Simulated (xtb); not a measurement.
chloroform (CHCl$_{3}$), singlet, geometry from GFN2-xTB; GFN2-xTB run with xtb.

Starting point, a job that works:

xtb was given this input:
```
$ xtb mol.xyz --gfn 2 --chrg 0 --uhf 0 --json

# file mol.xyz
5

C     -0.00102295     0.00710830     0.48100116
H     -0.00334391     0.02323614     1.57233262
Cl     0.00925814     1.67396575    -0.11215631
Cl     1.44662035    -0.84673105    -0.07184825
Cl    -1.45532076    -0.83111035    -0.07825071
```

It converges to -16.28305 Eh.

Edit:
```diff
-$ xtb mol.xyz --gfn 2 --chrg 0 --uhf 0 --json
+$ xtb mol.xyz --gfn 3 --chrg 0 --uhf 0 --json
```

**Question.** What happens when this is run?

**Answer.** --gfn 3 names no method. The program accepts it and gives the same energy as the correct input, -16.28305 Eh, so here the slip does no harm.

Edit:
```diff
-H     -0.00334391     0.02323614     1.57233262
+H    -0.00334391    0.02323614
```

**Question.** What happens when this is run?

**Answer.** The z coordinate of atom 2 was lost. The program stops before any SCF cycle: `-1- Error: Could not parse coordinates from xyz file`.

Edit:
```diff
 # file mol.xyz
-5
+6
```

**Question.** What happens when this is run?

**Answer.** The first line of the XYZ file counts one atom too many. The program stops before any SCF cycle: `-1- Error: Atom number missmatch in xyz file`.

Edit:
```diff
 5
-
```

**Question.** What does the program do after this edit?

**Answer.** The XYZ file lacks its comment line. The program stops before any SCF cycle: `-1- Error: Atom number missmatch in xyz file`.
